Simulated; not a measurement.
**Ligand exchange: C4H9Cl + InH2(NH2) → C4H11N + InH2Cl**

Gas-phase species: C4H9Cl (1-chlorobutane) `CCCCCl`, singlet; InH2(NH2), singlet; C4H11N (butylamine) `CCCCN`, singlet; InH2Cl `[Cl][InH2]`, singlet. The partners trade Cl for NH2: C–Cl and In–NH2 bonds give way to C–NH2 and In–Cl.

Shapes, held fixed at every level: PBE0-D4/def2-TZVP. Flexible molecules stand in one conformer, not always the lowest. Programs: an electronic-structure code. Electronic energies: no zero-point or thermal term.

```
               level                   kind  ΔE (kJ/mol)  less CCSD(T)/def2-TZVPP
   PBE-D4/def2-TZVPP                    GGA        -86.5                     +2.0
r2SCAN-D4/def2-TZVPP               meta-GGA        -91.9                     -3.4
  PBE0-D4/def2-TZVPP          global hybrid        -94.7                     -6.2
   B2PLYP/def2-TZVPP          double hybrid        -88.9                     -0.4
      MP2/def2-TZVPP    perturbation theory        -85.6                     +2.9
     CCSD/def2-TZVPP  coupled cluster or CI        -92.4                     -3.9
  CCSD(T)/def2-TZVPP  coupled cluster or CI        -88.5                      0.0
```

The highest level, CCSD(T)/def2-TZVPP, gives ΔE = -88.5 kJ/mol; the levels span -94.7 to -85.6. The column of differences is taken from that level and isn't an error. No measured value is set beside it here. For atoms past krypton def2 sets carry core potentials with scalar relativity. Outer-core shells of In are correlated, in sets that cover them unevenly.

Run times: 23 timed runs behind this (inputs of 4 to 16 atoms) needed 0.7 s to 2.9 min of wall time each (median 2.1 s), on 2 to 4 threads of Arm Neoverse V1 or Intel Xeon 6975P-C (where recorded). For example: PBE-D4/def2-TZVPP single point (4 runs), 0.7 to 1.8 s each; CCSD(T)/def2-TZVPP single point (4 runs), 2 s to 2.9 min each. This isn't a like-for-like benchmark. Some hosts were shared, so the times are rough. The program was a development build.
